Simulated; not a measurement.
Cf XXV, 74 electrons, occupied as [Xe] 4f14 5d6.

Method: Dirac Kohn-Sham, relativistic LDA (MacDonald-Vosko exchange, VWN5 correlation), spin-unpolarised, spherical densities, finite nucleus; open shells fill j = l - 1/2 first; Fermi nuclear charge, rms radius 5.84 fm (estimated from 0.836 A^(1/3) + 0.57 fm); computed with a radial shooting solver on a logarithmic mesh with Libxc functionals.

Energy parts (eV):
part                       energy
total                  -891500.97
kinetic                1127027.51
electron-nucleus      -2291529.09
Hartree                 284211.14
exchange-correlation    -11210.52

Orbitals (lengths in bohr, moments of r in powers of bohr; <r^-3> diverges for s and p1/2; r(max) is where P^2 peaks):
| orbital | occ. | eigenvalue (eV) | <r^-3> | <r^4> | r(max) |
|---|---|---|---|---|---|
| 1s1/2 | 2 | -134602.5 | - | 1.420e-07 | 0.007262 |
| 2s1/2 | 2 | -26267.54 | - | 0.00001859 | 0.04422 |
| 2p1/2 | 2 | -25444.73 | - | 0.00001039 | 0.03095 |
| 2p3/2 | 4 | -20267.74 | 44060 | 0.00002182 | 0.04064 |
| 3s1/2 | 2 | -7208.598 | - | 0.0006568 | 0.1251 |
| 3p1/2 | 2 | -6825.648 | - | 0.0005483 | 0.1152 |
| 3p3/2 | 4 | -5609.925 | 11260 | 0.0009389 | 0.1343 |
| 3d3/2 | 4 | -5005.179 | 2024 | 0.0005819 | 0.1026 |
| 3d5/2 | 6 | -4766.155 | 1500 | 0.0006761 | 0.1076 |
| 4s1/2 | 2 | -2326.176 | - | 0.01274 | 0.2769 |
| 4p1/2 | 2 | -2148.446 | - | 0.01268 | 0.2719 |
| 4p3/2 | 4 | -1818.036 | 3111 | 0.02038 | 0.3081 |
| 4d3/2 | 4 | -1535.777 | 534.3 | 0.02030 | 0.2942 |
| 4d5/2 | 6 | -1475.714 | 384.6 | 0.02300 | 0.3043 |
| 4f5/2 | 6 | -1102.814 | 99.86 | 0.02107 | 0.2536 |
| 4f7/2 | 8 | -1086.065 | 92.72 | 0.02233 | 0.2579 |
| 5s1/2 | 2 | -948.7784 | - | 0.1830 | 0.5574 |
| 5p1/2 | 2 | -873.4624 | - | 0.2036 | 0.5671 |
| 5p3/2 | 4 | -778.7381 | 911.8 | 0.3039 | 0.6322 |
| 5d3/2 | 4 | -663.2124 | 145.9 | 0.3838 | 0.6580 |
| 5d5/2 | 2 | -646.9122 | 105.7 | 0.4229 | 0.6762 |
| 6s1/2 | 0 | -506.8797 | - | 1.659 | 1.017 |
| 6p1/2 | 0 | -473.2030 | - | 1.908 | 1.051 |
| 6p3/2 | 0 | -436.1846 | 367.2 | 2.602 | 1.145 |

The highest occupied level is 5d5/2 at -646.91 eV. For comparison, the ionisation energy in NIST's Atomic Spectra Database is 662 eV (theoretical). In exact Kohn-Sham theory the highest level is minus the ionisation energy, but local and semilocal functionals leave it too shallow, through self-interaction and a potential that decays too fast; potentials with the right tail come closer. Summed over all electrons, <r^2> = 10.60 bohr^2, which gives a Langevin (diamagnetic) susceptibility term of -8.39 x 10^-6 cm^3/mol. The density falls to 0.001 e/bohr^3 at r = 1.61 bohr.

Beside tabulated values, note that spin-unpolarised runs miss the spin-polarisation part of the exchange energy of open shells.

The run behind this took 0.16 s on one thread (processor not recorded).
